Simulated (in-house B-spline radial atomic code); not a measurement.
Inner levels of oganesson as electrons are removed. A shift is the extra binding of the orbital against the neutral atom ([Rn] 5f14 6d10 7s2 7p6). Computed with an all-electron radial atomic-structure program (B-spline basis): non-relativistic Hartree-Fock, average of the configuration, point nuclei.

For ions that NIST doesn't list, the configuration is carried over from the isoelectronic series.

This level leaves out relativity, spin-orbit splitting included, which matters for heavy ions.

| ion | configuration | shift of 4s (eV) | shift of 2s (eV) | shift of 3d (eV) | radius of 4s (bohr) | radius of 2s (bohr) | radius of 3d (bohr) | Σ<r²> (bohr²) | change of density at nucleus (bohr⁻³) |
| --- | --- | --- | --- | --- | --- | --- | --- | --- | --- |
| Og65+ | [Kr] 4d10 4f7 | 2938.16 | 3366.68 | 3290.44 | 0.25279 | 0.053032 | 0.10404 | 1.844 | -1549.19 |
| Og66+ | [Kr] 4d10 4f6 | 3034.64 | 3495.89 | 3415.99 | 0.2519 | 0.053033 | 0.10396 | 1.7789 | -1421.76 |
| Og67+ | [Kr] 4d10 4f5 | 3131.79 | 3626.5 | 3542.76 | 0.25102 | 0.053033 | 0.10387 | 1.7153 | -1292.1 |
| Og68+ | [Kr] 4d10 4f4 | 3229.62 | 3758.5 | 3670.76 | 0.25014 | 0.053033 | 0.10379 | 1.653 | -1160.25 |
| Og69+ | [Kr] 4d10 4f3 | 3328.11 | 3891.9 | 3799.97 | 0.24927 | 0.053034 | 0.1037 | 1.5921 | -1026.16 |
| Og70+ | [Kr] 4d10 4f2 | 3427.27 | 4026.68 | 3930.4 | 0.24839 | 0.053034 | 0.1036 | 1.5325 | -889.88 |
| Og71+ | [Kr] 4d10 4f1 | 3527.1 | 4162.86 | 4062.04 | 0.24753 | 0.053034 | 0.10351 | 1.4741 | -751.37 |
| Og72+ | [Kr] 4d10 | 3627.58 | 4300.42 | 4194.88 | 0.24666 | 0.053034 | 0.10341 | 1.417 | -610.64 |
| Og73+ | [Kr] 4d9 | 3722.05 | 4436.45 | 4319.67 | 0.24596 | 0.053027 | 0.10341 | 1.349 | -448.65 |
| Og74+ | [Kr] 4d8 | 3817.01 | 4573.51 | 4445.3 | 0.24526 | 0.053019 | 0.10332 | 1.282 | -284.75 |
| Og75+ | [Kr] 4d7 | 3912.47 | 4711.6 | 4571.78 | 0.24457 | 0.053012 | 0.10322 | 1.2159 | -118.95 |
| Og76+ | [Kr] 4d6 | 4008.42 | 4850.71 | 4699.11 | 0.24387 | 0.053004 | 0.10312 | 1.1509 | 48.73 |
| Og77+ | [Kr] 4d5 | 4104.87 | 4990.85 | 4827.27 | 0.24319 | 0.052996 | 0.10302 | 1.0867 | 218.31 |
| Og78+ | [Kr] 4d4 | 4201.82 | 5132 | 4956.27 | 0.2425 | 0.052988 | 0.10292 | 1.0235 | 389.82 |
| Og79+ | [Kr] 4d3 | 4299.26 | 5274.19 | 5086.11 | 0.24182 | 0.05298 | 0.10282 | 0.96121 | 563.21 |
| Og80+ | [Kr] 4d2 | 4397.2 | 5417.39 | 5216.79 | 0.24114 | 0.052972 | 0.10272 | 0.89979 | 738.5 |
| Og81+ | [Kr] 4d1 | 4495.63 | 5561.61 | 5348.3 | 0.24047 | 0.052964 | 0.10262 | 0.83925 | 915.7 |
| Og82+ | [Ar] 3d10 4s2 4p6 | 4594.55 | 5706.85 | 5480.65 | 0.2398 | 0.052955 | 0.10251 | 0.77957 | 1094.8 |
| Og83+ | [Ar] 3d10 4s2 4p5 | 4684.76 | 5844.93 | 5607.18 | 0.23924 | 0.052946 | 0.10242 | 0.7146 | 1280.41 |
| Og84+ | [Ar] 3d10 4s2 4p4 | 4775.33 | 5983.79 | 5734.34 | 0.23868 | 0.052936 | 0.10233 | 0.65035 | 1467.76 |
| Og85+ | [Ar] 3d10 4s2 4p3 | 4866.27 | 6123.43 | 5862.15 | 0.23812 | 0.052926 | 0.10224 | 0.5868 | 1656.79 |

Run times: 22 timed runs behind this took 0.04 to 0.16 s of wall time each (median 0.07 s), on one thread (processor not recorded).
